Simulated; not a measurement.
HF₂ (SMILES F.[F-]), charge -1, singlet, at a GFN2-xTB geometry (a gas-phase anion, which may not be bound at this level); HF/def2-QZVPP.

Input for the program:
Input:
```yaml
crystal:
  periodic: [false, false, false]
  atoms:
    - {symbol: F, position_ang: [-0.00000000, -0.00000000, -1.14069843]}
    - {symbol: H, position_ang: [0.00000000, 0.00000000, 0.00000000]}
    - {symbol: F, position_ang: [0.00000000, 0.00000000, 1.14069843]}
basis:
  gaussian:
    orbitals: def2-QZVPP.json
hamiltonian:
  xc: hf
total_charge: -1
```
The basis file holds def2-QZVPP in the JSON format of the Basis Set Exchange.

The log (banner, timings and long lists left out):

```
Functional definition: HF
574 factors; their error is unknown
mean field evaluation 1: about -5430.8342 eV, gradient 1.5e1 eV
mean field evaluation 2: about -5431.1341 eV, gradient 6.1e0 eV
mean field evaluation 4: about -5431.1764 eV, gradient 2.8e-1 eV
mean field evaluation 8: about -5431.2023 eV, gradient 4.6e-5 eV
mean field -5431.20233289 eV, -199.5930043327 hartree, gradient 4.6e-5 eV, S^2 0.000000; 0 other end points of the search recorded, 0 dependent functions left out
reference -5431.20233289 eV, -199.5930043327 hartree; 10, 10 occupied and 134, 134 virtual orbitals, 574 factors
Total energy: -5431.20233289 eV, -199.5930043327 hartree
```
